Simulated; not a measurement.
Vertical ionisation energy (eV) of eight silicon and germanium compounds: PBE beside CAM-B3LYP, computed with an electronic-structure code for isolated molecules in the bases named; differences from unrounded values. The eight are the first of their class met in an unordered collection, after screening for sound electronic states; none was chosen by its value. Functionals give these values as differences of separate SCF runs (ΔSCF), EOM-CCSD as a root; each molecule has one DFT geometry for both levels.

```tsv
molecule	basis	CAM-B3LYP	PBE	difference
CH7ClOSi2, SMILES [SiH3]CO[SiH2]Cl	def2-TZVPD	10.11	9.53	-0.58
N,N-disilylpropan-2-amine (C3H13NSi2), SMILES CC(C)N([SiH3])[SiH3]	def2-SVPD	8.74	8.39	-0.35
C₄H₁₀OSi, SMILES C1C([SiH2]O)(C)C1	def2-SVPD	9.98	9.36	-0.61
C₃H₁₀OSi₂, SMILES C[Si@H]1CO[C@H]1[SiH3]	def2-SVPD	9.06	8.63	-0.43
C4H10OSi, SMILES [SiH2](C1COC1)C	def2-SVPD	9.49	8.87	-0.62
1-hydroxysiletane (C3H8OSi), SMILES C1C[SiH](O)C1	def2-TZVPD	9.99	9.50	-0.50
Ge(H)3(SMe) (CH6GeS), SMILES C[S][GeH3]	def2-SVPD	8.99	8.81	-0.17
CH5FOSi2, SMILES F[Si@H]1CO[SiH2]1	def2-SVPD	10.12	9.61	-0.51
```

PBE lies below CAM-B3LYP in 8 and above it in 0 of the eight; the mean signed difference is -0.47 and the largest -0.62 eV.
